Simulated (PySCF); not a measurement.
These 3 structures share the formula C3H6O2Si. Computed with PBE0-D3(BJ)/def2-SVP geometry optimisation, gas phase (PySCF 2.14.0). Energies are electronic, without zero-point or thermal terms, for one conformer each. No frequencies were run at this level. Point groups hold within 0.08 Å.

Question: Rank from lowest to highest electronic energy at this level (kcal/mol).
A. `[CH2:1]=[CH:2][SiH2:3][C:4](=[O:5])[OH:6]` with C1–C2–Si3–C4 128°, C2–Si3–C4–O5 17°, Si3–C4–O6–H -178°
B. `[O:1]=[CH:2]/[CH:3]=[CH:4]/[O:5][SiH3:6]` with O1–C2–C3–C4 0°, C3–C4–O5–Si6 170°
C. `[CH3:1][C:2]1=[CH:3][O:4][Si@H:5]1[OH:6]` with O4–Si5–O6–H 60°

Answer: C (0.0), B (30.2), A (32.3).

As drawn, the lowest has a four-membered ring and an Si–O bond, which the highest lacks; the highest has a C=O bond and a C(=O)–O unit, which the lowest lacks. Neighbours under 2.5 kcal/mol apart (O=C/C=C/O[SiH3] and C=C[SiH2]C(=O)O) can change places with a better method, another conformer or zero-point energy.

```json
{"SMILES": "CC1=CO[Si@H]1O", "E (Eh)": "-557.19862", "E rel (kcal/mol)": "0.0", "dipole (D)": "2.14", "point group": "C1", "A, B, C (MHz)": "4808, 2451, 1810"}
{"SMILES": "O=C/C=C/O[SiH3]", "E (Eh)": "-557.15047", "E rel (kcal/mol)": "30.2", "dipole (D)": "3.32", "point group": "–", "A, B, C (MHz)": "11362, 1093, 1010"}
{"SMILES": "C=C[SiH2]C(=O)O", "E (Eh)": "-557.14718", "E rel (kcal/mol)": "32.3", "dipole (D)": "0.93", "point group": "C1", "A, B, C (MHz)": "6326, 1564, 1347"}
```

How do the relative energies change in single points at PBE0/pcSseg-1 (no added dispersion term) on the same geometries?

```csv
SMILES,PBE0-D3(BJ)/def2-SVP (kcal/mol),PBE0/pcSseg-1 (kcal/mol),shift
CC1=CO[Si@H]1O,0.0,0.0,0.0
O=C/C=C/O[SiH3],30.2,31.0,+0.8
C=C[SiH2]C(=O)O,32.3,31.5,-0.8
```

Each column counts from its own lowest isomer. The order is unchanged; the largest shift is 0.8 kcal/mol.

Wall-clock times with 12 atoms in the input: PBE0/pcSseg-1 NMR shielding (3 runs), 8.2 to 11 s each; PBE0-D3(BJ)/def2-SVP geometry optimisation (3 runs), 37 to 60 s each. They ran on one thread of Arm Neoverse V2 (where recorded). This isn't a like-for-like benchmark. Some hosts were shared with other jobs.
